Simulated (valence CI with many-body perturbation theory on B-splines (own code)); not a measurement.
The numbers below are computed, except where a source is named.
## Og³⁷⁺: what each term of the Hamiltonian does

Method: configuration interaction combined with many-body perturbation theory (CI+MBPT): three valence electrons over a frozen Dirac-Fock core [Xe] 4f14 5d10, a basis of 8 s, 8 p, 9 d, 9 f, 6 g, 3 h, 2 i functions for each j, with the one-electron correlation potential Σ1 (screened to all orders), the two-electron term Σ2, the three-electron term Σ3, Breit, model QED; selected single and double excitations, second order for the rest (own B-spline code, finite nucleus).

No measured spectrum was set against this ion. As an estimate, large intervals hold to a few tenths of a per cent, small ones and those within an open d or f shell to about a per cent. The start configuration was taken from a lighter ion of the sequence.

Each rung adds one term. CI alone is the Dirac-Coulomb CI over the frozen core; QED comes last and gives the full result, which names the levels. Energies are above (5f5/2^3) J=9/2 on the same rung, in cm⁻¹.

Levels are named by their leading jj configuration (3d3/2^4 stands for four electrons in 3d with j = 3/2), which in mixed levels can hold well under half, so a name can repeat and another be missing. Letters in brackets count levels of one name in rising energy.

```tsv
Level	CI alone	+ Σ1	+ Σ2	+ Σ3	+ Breit	Full
(5f5/2^3) J=3/2	30854	30904	29462	29722	30233	30239
(5f5/2^3) J=5/2	52112	52215	50349	50478	50981	51006
(5f5/2^2 5f7/2) J=11/2 [a]	95381	96892	97877	97947	95500	95885
(5f5/2^2 5f7/2) J=9/2 [a]	111985	113495	114197	114072	111810	112191
(5f5/2^2 5f7/2) J=5/2 [a]	123218	124767	124485	124559	122657	123045
(5f5/2^2 5f7/2) J=3/2 [a]	123072	124629	124672	125172	123375	123765
(5f5/2^2 5f7/2) J=13/2	126361	127954	127267	127281	124333	124733
(5f5/2^2 5f7/2) J=7/2 [a]	125858	127409	127617	127488	125346	125734
(5f5/2^2 5f7/2) J=7/2 [b]	140091	141697	140624	140731	138791	139192
(5f5/2^2 5f7/2) J=15/2	143749	145346	142737	142795	139551	139948
(5f5/2^2 5f7/2) J=5/2 [b]	148735	150299	148356	148620	146923	147308
(5f5/2^2 5f7/2) J=1/2	149180	150768	148955	149535	147704	148092
(5f5/2^2 5f7/2) J=3/2 [b]	149394	150967	149214	149590	147813	148200
(5f5/2^2 5f7/2) J=11/2 [b]	153864	155456	152745	153077	150510	150904
(5f5/2^2 5f7/2) J=9/2 [b]	166031	167737	164594	164681	162207	162622
(5f5/2 5f7/2^2) J=13/2 [a]	204712	207694	208984	209004	204149	204909
(5f5/2^2 5f7/2) J=7/2 [c]	211950	213921	210190	210362	208143	208621
(5f5/2 5f7/2^2) J=9/2 [a]	220593	223634	225016	224816	220277	221047
(5f5/2 5f7/2^2) J=15/2	228314	231391	230974	231082	225697	226477
(5f5/2 5f7/2^2) J=7/2 [a]	226442	229434	230272	230071	225797	226560
(5f5/2 5f7/2^2) J=11/2 [a]	226953	229994	231055	230825	226069	226838
(5f5/2 5f7/2^2) J=3/2 [a]	228615	231680	232900	233388	229286	230059
(5f5/2 5f7/2^2) J=5/2 [a]	239606	242699	243763	243988	239714	240490
(5f5/2 5f7/2^2) J=9/2 [b]	242087	245121	244047	244230	239925	240688
(5f5/2^2 6s) J=7/2	222262	219522	228080	228369	237005	246019
(5f5/2 5f7/2^2) J=1/2	247007	250106	250476	251254	247142	247919
(5f5/2 5f7/2^2) J=11/2 [b]	251719	254846	253778	253904	248986	249770
(5f5/2 5f7/2^2) J=13/2 [b]	255260	258341	256640	257133	251991	252766
(5f5/2 5f7/2^2) J=3/2 [b]	257897	261015	259952	260378	256253	257030
(5f5/2^2 6s) J=9/2	232171	229443	239521	239729	248195	257188
(5f5/2 5f7/2^2) J=17/2	262708	265794	262235	262350	256617	257392
```

(1) How does the ionisation energy move along the ladder, and which term matters most?

## Answers

(1) CI alone 1177.6, + Σ1 1180.8, + Σ2 1183.6, + Σ3 1183.6, + Breit 1183.3, + QED 1183.4 eV. The largest step is Σ1, 3.3 eV.

Time and hardware: the calculation behind this needed 2.8 min (wall time) on one thread of Intel Xeon Platinum 8488C (Sapphire Rapids). The host was shared with other jobs.
